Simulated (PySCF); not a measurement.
PySCF input for silylarsine (AsH₅Si), SMILES [SiH3][AsH2], ωB97X/def2-TZVPD. The structure is a stationary point at PBE-D3(BJ)/def2-TZVP.

```python
import numpy as np
from pyscf import gto, scf, dft, lo
from pyscf.data import radii
from pyscf.prop.polarizability import rks as pol

mol = gto.M(
    atom='''
    Si   -1.57683049    0.00489152    0.00000000
    As    0.80605220   -0.06182331   -0.00000000
    H    -2.06356209   -0.71855241    1.21486036
    H    -2.06356209   -0.71855234   -1.21486041
    H    -2.14111153    1.38916108    0.00000004
    H     0.87207000    1.00981577    1.09944524
    H     0.87207001    1.00981584   -1.09944517
    ''',
    basis='def2-TZVPD',
    charge=0,
    spin=0,
    symmetry=True,
    max_memory=1600,
    verbose=4,
)
mf = dft.RKS(mol, xc='wb97x').density_fit(auxbasis='def2-universal-jkfit')
mf.grids.level = 3
mf.conv_tol = 1e-10
mf.max_cycle = 100
mf.kernel()
mf.analyze()

# [left out here: the lines that compute and print the populations, bond orders and multipoles]
```

Program output:

```
PySCF version 2.14.0

[INPUT] verbose = 4
[INPUT] num. atoms = 7
[INPUT] num. electrons = 52
[INPUT] charge = 0
[INPUT] spin (= nelec alpha-beta = 2S) = 0
[INPUT] symmetry True subgroup None
[INPUT] Mole.unit = angstrom
[INPUT] Symbol           X                Y                Z      unit          X                Y                Z       unit  Magmom
[INPUT]  1 Si    -1.576830490000   0.004891520000   0.000000000000 AA   -2.979777770964   0.009243633133   0.000000000000 Bohr   0.0
[INPUT]  2 As     0.806052200000  -0.061823310000   0.000000000000 AA    1.523217900103  -0.116829124014   0.000000000000 Bohr   0.0
[INPUT]  3 H     -2.063562090000  -0.718552410000   1.214860360000 AA   -3.899567191135  -1.357867261046   2.295753359991 Bohr   0.0
[INPUT]  4 H     -2.063562090000  -0.718552340000  -1.214860410000 AA   -3.899567191135  -1.357867128765  -2.295753454477 Bohr   0.0
[INPUT]  5 H     -2.141111530000   1.389161080000   0.000000040000 AA   -4.046114393848   2.625133984105   0.000000075589 Bohr   0.0
[INPUT]  6 H      0.872070000000   1.009815770000   1.099445240000 AA    1.647973461449   1.908275241567   2.077650392557 Bohr   0.0
[INPUT]  7 H      0.872070010000   1.009815840000  -1.099445170000 AA    1.647973480347   1.908275373848  -2.077650260276 Bohr   0.0

nuclear repulsion = 163.390545433459
point group symmetry = Cs
symmetry origin: [ 1.45363535e-09 -3.63408863e-10  2.18045323e-09]
symmetry axis x: [ 1.00000000e+00 -6.42454942e-10  1.03177246e-09]
symmetry axis y: [ 6.42454943e-10  1.00000000e+00 -7.45941659e-10]
symmetry axis z: [-1.03177245e-09  7.45941562e-10  1.00000000e+00]
num. orbitals of irrep A' = 90
num. orbitals of irrep A" = 52
number of shells = 58
number of NR pGTOs = 233
number of NR cGTOs = 142
basis = def2-TZVPD
ecp = {}


[settings echo left out]
init E= -2527.35693780509
HOMO (A') = -0.301564350476369  LUMO (A') = 0.00893616558299293  gap/eV = 8.44915
cycle= 1 E= -2528.39073418627  delta_E= -1.03  |g|= 0.39  |ddm|= 2.04
HOMO (A') = -0.367885911529216  LUMO (A') = 0.0475628055716955  gap/eV = 11.30494
cycle= 2 E= -2528.40406582451  delta_E= -0.0133  |g|= 0.299  |ddm|= 0.369
HOMO (A') = -0.35907812936296  LUMO (A') = 0.0548016986929046  gap/eV = 11.26224
cycle= 3 E= -2528.41028186465  delta_E= -0.00622  |g|= 0.0278  |ddm|= 0.154
HOMO (A') = -0.360394496817987  LUMO (A') = 0.0571269333403371  gap/eV = 11.36134
cycle= 4 E= -2528.41057143674  delta_E= -0.00029  |g|= 0.0126  |ddm|= 0.0531
HOMO (A') = -0.359640993353487  LUMO (A') = 0.0573532659171207  gap/eV = 11.34699
cycle= 5 E= -2528.41062071149  delta_E= -4.93e-05  |g|= 0.0017  |ddm|= 0.0188
HOMO (A') = -0.359666072326771  LUMO (A') = 0.0573443254242728  gap/eV = 11.34743
cycle= 6 E= -2528.41062312395  delta_E= -2.41e-06  |g|= 0.000529  |ddm|= 0.00492
HOMO (A') = -0.359742115679888  LUMO (A') = 0.057327234317891  gap/eV = 11.34904
cycle= 7 E= -2528.41062338802  delta_E= -2.64e-07  |g|= 0.00014  |ddm|= 0.00165
HOMO (A') = -0.359732722458283  LUMO (A') = 0.0573279696671284  gap/eV = 11.34880
cycle= 8 E= -2528.41062340724  delta_E= -1.92e-08  |g|= 3.32e-05  |ddm|= 0.000562
HOMO (A') = -0.359739941745916  LUMO (A') = 0.0573237783789253  gap/eV = 11.34888
cycle= 9 E= -2528.41062340824  delta_E= -1e-09  |g|= 7.31e-06  |ddm|= 0.000159
HOMO (A') = -0.359739392724185  LUMO (A') = 0.0573236259395225  gap/eV = 11.34886
cycle= 10 E= -2528.41062340831  delta_E= -6.46e-11  |g|= 1.75e-06  |ddm|= 4.59e-05
HOMO (A') = -0.359739565136342  LUMO (A') = 0.0573235383244612  gap/eV = 11.34887
Extra cycle  E= -2528.41062340831  delta_E= -4.09e-12  |g|= 7.84e-07  |ddm|= 6.63e-06
converged SCF energy = -2528.41062340831
**** SCF Summaries ****
Total Energy =                       -2528.410623408311949
Nuclear Repulsion Energy =             163.390545433459437
One-electron Energy =                -3844.563017195720022
Two-electron Energy =                 1152.761848353948608
Two-electron Coulomb Energy =         1258.600530986229842
DFT Exchange-Correlation Energy =     -105.838682632281120
HOMO-LUMO gap [eV] =                    11.348865102971125
Wave-function symmetry = A'
occupancy for each irrep:     A'   A"
                              19    7
**** MO energy ****
MO #1 (A' #1), energy= -425.653469936312 occ= 2
MO #2 (A' #2), energy= -66.1226850548951 occ= 2
MO #3 (A' #3), energy= -53.8529144322425 occ= 2
MO #4 (A" #1), energy= -48.1413504769816 occ= 2
MO #5 (A' #4), energy= -48.1410478974921 occ= 2
MO #6 (A' #5), energy= -48.1398876614346 occ= 2
MO #7 (A' #6), energy= -7.08550949777251 occ= 2
MO #8 (A' #7), energy= -5.38449124522383 occ= 2
MO #9 (A" #2), energy= -5.14747956732604 occ= 2
MO #10 (A' #8), energy= -5.14629444412713 occ= 2
MO #11 (A' #9), energy= -5.14254589080132 occ= 2
MO #12 (A' #10), energy= -3.7402849728954 occ= 2
MO #13 (A" #3), energy= -3.73929131265306 occ= 2
MO #14 (A' #11), energy= -3.7391770632062 occ= 2
MO #15 (A" #4), energy= -1.74513380799034 occ= 2
MO #16 (A' #12), energy= -1.74472969260052 occ= 2
[...]
MO #119 (A" #44), energy= 2.19878525763549 occ= 0
MO #120 (A' #76), energy= 2.40467914584286 occ= 0
MO #121 (A" #45), energy= 2.45429973776649 occ= 0
MO #122 (A' #77), energy= 2.53317339334915 occ= 0
MO #123 (A' #78), energy= 2.60817100111206 occ= 0
MO #124 (A" #46), energy= 2.61963834727446 occ= 0
MO #125 (A' #79), energy= 2.72102045356822 occ= 0
MO #126 (A" #47), energy= 2.74020461738158 occ= 0
MO #127 (A' #80), energy= 2.84997031185756 occ= 0
MO #128 (A' #81), energy= 2.9071778366188 occ= 0
MO #129 (A' #82), energy= 3.03839466583952 occ= 0
MO #130 (A' #83), energy= 3.05796303493246 occ= 0
MO #131 (A" #48), energy= 3.06910351912511 occ= 0
MO #132 (A" #49), energy= 3.14700098892531 occ= 0
MO #133 (A' #84), energy= 3.3400806008146 occ= 0
MO #134 (A" #50), energy= 3.36854079556268 occ= 0
MO #135 (A' #85), energy= 3.3700697742085 occ= 0
MO #136 (A' #86), energy= 3.60718280715741 occ= 0
MO #137 (A" #51), energy= 3.72578203032257 occ= 0
MO #138 (A' #87), energy= 6.26428899680027 occ= 0
MO #139 (A' #88), energy= 6.38172022697526 occ= 0
MO #140 (A" #52), energy= 6.38606200909475 occ= 0
MO #141 (A' #89), energy= 6.48673584887323 occ= 0
MO #142 (A' #90), energy= 10.6989084137446 occ= 0
 ** Mulliken pop on meta-lowdin orthogonal AOs  **
 ** Mulliken pop  **
pop of  0 Si 1s           1.99999
pop of  0 Si 2s           1.99969
pop of  0 Si 3s           1.09877
pop of  0 Si 4s           0.00286
pop of  0 Si 5s           0.00016
pop of  0 Si 6s           0.00005
pop of  0 Si 2px          1.99986
pop of  0 Si 2py          1.99986
pop of  0 Si 2pz          1.99986
pop of  0 Si 3px          0.79233
pop of  0 Si 3py          0.84458
pop of  0 Si 3pz          0.84383
pop of  0 Si 4px          0.00636
pop of  0 Si 4py          0.00695
pop of  0 Si 4pz          0.00670
pop of  0 Si 5px          0.00026
pop of  0 Si 5py          0.00055
pop of  0 Si 5pz          0.00060
pop of  0 Si 6px          0.00002
pop of  0 Si 6py          0.00005
pop of  0 Si 6pz          0.00005
pop of  0 Si 3dxy         0.00451
pop of  0 Si 3dyz         0.00753
pop of  0 Si 3dz^2        0.00837
pop of  0 Si 3dxz         0.00230
pop of  0 Si 3dx2-y2      0.01094
pop of  0 Si 4dxy         0.00168
pop of  0 Si 4dyz         0.00125
pop of  0 Si 4dz^2        0.00108
pop of  0 Si 4dxz         0.00176
pop of  0 Si 4dx2-y2      0.00087
pop of  0 Si 5dxy         0.00031
pop of  0 Si 5dyz         0.00024
pop of  0 Si 5dz^2        0.00024
pop of  0 Si 5dxz         0.00051
pop of  0 Si 5dx2-y2      0.00013
pop of  0 Si 4f-3         0.00025
pop of  0 Si 4f-2         0.00024
pop of  0 Si 4f-1         0.00085
pop of  0 Si 4f+0         0.00007
pop of  0 Si 4f+1         0.00062
pop of  0 Si 4f+2         0.00012
pop of  0 Si 4f+3         0.00104
pop of  1 As 1s           1.99997
pop of  1 As 2s           1.99966
pop of  1 As 3s           1.99886
pop of  1 As 4s           1.62056
pop of  1 As 5s           0.00147
pop of  1 As 6s           0.00131
pop of  1 As 7s           0.00055
pop of  1 As 2px          1.99997
pop of  1 As 2py          1.99997
pop of  1 As 2pz          1.99997
pop of  1 As 3px          1.99979
pop of  1 As 3py          1.99980
pop of  1 As 3pz          1.99977
pop of  1 As 4px          1.19142
pop of  1 As 4py          1.28281
pop of  1 As 4pz          0.91848
pop of  1 As 5px          0.00500
pop of  1 As 5py          0.00424
pop of  1 As 5pz          0.00785
pop of  1 As 6px          0.00102
pop of  1 As 6py          0.00123
pop of  1 As 6pz          0.00272
pop of  1 As 3dxy         1.99971
pop of  1 As 3dyz         1.99952
pop of  1 As 3dz^2        1.99967
pop of  1 As 3dxz         1.99970
pop of  1 As 3dx2-y2      1.99965
pop of  1 As 4dxy         0.00269
pop of  1 As 4dyz         0.01027
pop of  1 As 4dz^2        0.00277
pop of  1 As 4dxz         0.00062
pop of  1 As 4dx2-y2      0.01011
pop of  1 As 5dxy         0.00056
pop of  1 As 5dyz         0.00049
pop of  1 As 5dz^2        0.00024
pop of  1 As 5dxz         0.00045
pop of  1 As 5dx2-y2      0.00022
pop of  1 As 6dxy         0.00018
pop of  1 As 6dyz         0.00004
pop of  1 As 6dz^2        0.00002
pop of  1 As 6dxz         0.00014
pop of  1 As 6dx2-y2      0.00002
pop of  1 As 7dxy         0.00006
pop of  1 As 7dyz         0.00001
pop of  1 As 7dz^2        0.00002
pop of  1 As 7dxz         0.00007
pop of  1 As 7dx2-y2      0.00005
pop of  1 As 4f-3         0.00006
pop of  1 As 4f-2         0.00003
pop of  1 As 4f-1         0.00066
pop of  1 As 4f+0         0.00000
pop of  1 As 4f+1         0.00019
pop of  1 As 4f+2         0.00000
pop of  1 As 4f+3         0.00040
pop of  2 H 1s            1.08042
pop of  2 H 2s            0.00241
pop of  2 H 3s            0.00049
pop of  2 H 2px           0.00089
pop of  2 H 2py           0.00123
pop of  2 H 2pz           0.00257
pop of  2 H 3px           0.00085
pop of  2 H 3py           0.00082
pop of  2 H 3pz           0.00066
pop of  3 H 1s            1.08042
pop of  3 H 2s            0.00241
pop of  3 H 3s            0.00049
pop of  3 H 2px           0.00089
pop of  3 H 2py           0.00123
pop of  3 H 2pz           0.00257
pop of  3 H 3px           0.00085
pop of  3 H 3py           0.00082
pop of  3 H 3pz           0.00066
pop of  4 H 1s            1.07954
pop of  4 H 2s            0.00254
pop of  4 H 3s            0.00058
pop of  4 H 2px           0.00100
pop of  4 H 2py           0.00338
pop of  4 H 2pz           0.00050
pop of  4 H 3px           0.00073
pop of  4 H 3py           0.00051
pop of  4 H 3pz           0.00086
pop of  5 H 1s            0.99870
pop of  5 H 2s            0.00306
pop of  5 H 3s            0.00073
pop of  5 H 2px           0.00039
pop of  5 H 2py           0.00150
pop of  5 H 2pz           0.00161
pop of  5 H 3px           0.00089
pop of  5 H 3py           0.00080
pop of  5 H 3pz           0.00045
pop of  6 H 1s            0.99870
pop of  6 H 2s            0.00306
pop of  6 H 3s            0.00073
pop of  6 H 2px           0.00039
pop of  6 H 2py           0.00150
pop of  6 H 2pz           0.00161
pop of  6 H 3px           0.00089
pop of  6 H 3py           0.00080
pop of  6 H 3pz           0.00045
 [note: PySCF takes these on meta-Lowdin orbitals]
 ** Mulliken atomic charges  **
charge of    0Si =      0.35170
charge of    1As =     -0.06508
charge of    2H =     -0.09036
charge of    3H =     -0.09036
charge of    4H =     -0.08964
charge of    5H =     -0.00813
charge of    6H =     -0.00813
Dipole moment(X, Y, Z, Debye): -0.19717,  0.33668,  0.00000
Mulliken charges [ 0.257  -0.2499 -0.085  -0.085  -0.0736  0.1182  0.1182] spin [0. 0. 0. 0. 0. 0. 0.]
lowdin charges [ 0.238   0.5611 -0.1328 -0.1328 -0.1274 -0.203  -0.203 ] spin [0. 0. 0. 0. 0. 0. 0.]
meta_lowdin charges [ 0.3517 -0.0651 -0.0904 -0.0904 -0.0896 -0.0081 -0.0081] spin [0. 0. 0. 0. 0. 0. 0.]
IAO charges [ 0.4348 -0.0099 -0.1194 -0.1194 -0.1202 -0.033  -0.033 ] spin [0. 0. 0. 0. 0. 0. 0.]
bond order Si1-As2: Mayer 1.075, Wiberg (Lowdin) 1.324
bond order Si1-H3: Mayer 0.962, Wiberg (Lowdin) 0.985
bond order As2-H3: Mayer 0.004, Wiberg (Lowdin) 0.123
bond order Si1-H4: Mayer 0.962, Wiberg (Lowdin) 0.985
bond order As2-H4: Mayer 0.004, Wiberg (Lowdin) 0.123
bond order H3-H4: Mayer 0.008, Wiberg (Lowdin) 0.124
bond order Si1-H5: Mayer 0.947, Wiberg (Lowdin) 0.979
bond order As2-H5: Mayer 0.012, Wiberg (Lowdin) 0.120
bond order H3-H5: Mayer 0.008, Wiberg (Lowdin) 0.124
bond order H4-H5: Mayer 0.008, Wiberg (Lowdin) 0.124
bond order Si1-H6: Mayer 0.006, Wiberg (Lowdin) 0.206
bond order As2-H6: Mayer 0.949, Wiberg (Lowdin) 1.178
bond order Si1-H7: Mayer 0.006, Wiberg (Lowdin) 0.206
bond order As2-H7: Mayer 0.949, Wiberg (Lowdin) 1.178
bond order H6-H7: Mayer -0.006, Wiberg (Lowdin) 0.163
dipole / D [-0.1972  0.3367  0.    ] traceless quadrupole (Buckingham) / D A [[-1.1304  1.2261  0.    ]
 [ 1.2261 -0.397   0.    ]
 [ 0.      0.      1.5275]]
ESP charges [ 0.2441 -0.1464 -0.0529 -0.0529 -0.0804  0.0442  0.0442]
Isotropic polarizability 65.6575310724
Polarizability anisotropy 22.3356121103
```

The run converged.
